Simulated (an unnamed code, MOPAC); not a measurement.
Species: HS$_{2}$ (charge 0, doublet). SMILES: [S]S
Coordinates optimised at B3LYP-D3(BJ)/def2-TZVP (unnamed code):
```xyz
3

S     -0.9203     0.0126     0.4581
S      0.8239     0.0408    -0.4735
H      1.5432    -0.8556     0.2469
```
Charge 0, spin multiplicity 2.

Wanted: vertical electron affinity to the singlet, in eV. Set-up: valence correlation only; 6-31G* and kin with 6d, 5d where marked; no spin-orbit coupling; PM7 with its own dispersion and hydrogen-bond terms; non-relativistic; UHF or UKS for open shells; each state is the SCF solution reached for its charge and spin; dispersion terms only where a functional's name holds one. First-principles rows: single points at B3LYP-D3(BJ) geometries (unnamed code). Semi-empirical rows: differences of heats of formation at the shared geometry for vertical values. Anions need diffuse functions, which STO-3G, LANL2DZ, def2-SVP, cc-pVDZ and Pople sets without + lack.

| species | coefficient | E at MP2/6-31G* (unnamed code), Eh | E at PBE0/def2-TZVPD (unnamed code), Eh | heat of formation at PM7 (MOPAC), kcal/mol |
|---|---|---|---|---|
| charge -1, singlet | -1 | -795.84635 | -796.77496 | -37.80 |
| charge 0, doublet | +1 | -795.80810 | -796.71406 | 22.55 |

 1 Eh = 27.2114 eV and 1 eV = 23.0605 kcal/mol.

Problem. Work the quantity out at each level.

Solution. 
- MP2/6-31G*: the sum of coefficient times E is 0.03825 Eh, or 1.041 eV. Result: 1.04 eV.
- PBE0/def2-TZVPD: the sum of coefficient times E is 0.06090 Eh, or 1.657 eV. Result: 1.66 eV.
- PM7: the sum of coefficient times heat of formation is 60.35 kcal/mol, or 2.62 eV.
